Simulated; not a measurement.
Results of a calculation; reference values are marked as such.
Exchange energies: the exact (Fock) value of the Kohn-Sham orbitals and density-functional approximations, as 100 (|E| - |E exact|)/|E exact|, negative where the magnitude is too small. Species: Ru3+ [Kr] 4d5; P [Ne] 3s2 3p3; B2+ [He] 2s1; Lu+ [Xe] 4f14 6s2; Hg [Hg]. Code: a radial shooting solver on a logarithmic mesh with Libxc functionals. Model: non-relativistic Kohn-Sham, exchange-only PBE, spin-polarised, spherical densities, point nucleus. Every spin shell is full or empty, so the densities are truly spherical. Functionals are evaluated on that one density, not self-consistently.

| functional | Ru3+ | P | B2+ | Lu+ | Hg |
|---|---|---|---|---|---|
| exact (hartree) | -128.305 | -22.5812 | -3.21744 | -282.202 | -344.986 |
| LDA | -5.17 | -8.07 | -13.34 | -3.81 | -3.77 |
| revPBE | -0.30 | -0.08 | +0.10 | -0.02 | -0.23 |
| PW91 | -0.04 | -0.09 | -0.92 | +0.28 | +0.07 |
| PW86 | -0.15 | +0.57 | +0.51 | -0.09 | -0.36 |
| TPSS | -0.25 | +0.26 | +0.39 | -0.17 | -0.40 |
| SCAN | +0.19 | +0.30 | -0.05 | +0.25 | +0.08 |
| MS2 | -0.55 | +0.15 | +0.47 | -0.44 | -0.64 |
| TASK | -2.31 | -2.97 | -1.38 | -1.80 | -1.81 |

Time and hardware: 5 timed runs behind this took 0.11 to 0.42 s of wall time each (median 0.27 s), on one thread (processor not recorded).
